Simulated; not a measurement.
Task: These are the eigenvalues of the occupied orbitals of an atom or ion with whole-number occupations (hartree). All-electron calculation, non-relativistic Kohn-Sham, PBEsol, spin-polarised, spherical densities, point nucleus. Program: a radial shooting solver on a logarithmic mesh with Libxc functionals.

| orbital | eigenvalue |
|---|---|
| 1s up | -5349.111 |
| 1s down | -5349.111 |
| 2s up | -962.0994 |
| 2s down | -962.0980 |
| 2p up | -936.3907 |
| 2p down | -936.3895 |
| 3s up | -257.3770 |
| 3s down | -257.3763 |
| 3p up | -244.2775 |
| 3p down | -244.2768 |
| 3d up | -219.7619 |
| 3d down | -219.7610 |
| 4s up | -71.57931 |
| 4s down | -71.57830 |
| 4p up | -65.15094 |
| 4p down | -65.14988 |
| 4d up | -53.05955 |
| 4d down | -53.05833 |
| 4f up | -36.02331 |
| 4f down | -36.02216 |
| 5s up | -16.96634 |
| 5s down | -16.96418 |
| 5p up | -14.18069 |
| 5p down | -14.17849 |
| 5d up | -9.12861 |
| 5d down | -9.12617 |
| 5f up | -2.72394 |
| 5f down | -2.72002 |
| 6s up | -2.50587 |
| 6s down | -2.49037 |
| 6p up | -1.62065 |
| 6p down | -1.60286 |
| 6d up | -0.29645 |
| 6d down | -0.27096 |
| 7s up | -0.15008 |

Which element is it, and in what charge state? The configuration may be excited. Open shells, if any, are filled with parallel spins first.

Result: Z = 110, darmstadtium, charge 0: Ds in [Rn] 5f14 6d9 7s1. The list shows which subshells hold electrons but not how many an open one holds; the 1s level, -5349.1 hartree, gives Z - s = 103.4 by -(Z - s)^2/2, which with screening narrows Z to a few neighbours, and the depths of the outer levels then fix element, charge and occupations together.

Run time: the calculation behind this took 0.31 s (wall time) on one thread (processor not recorded).
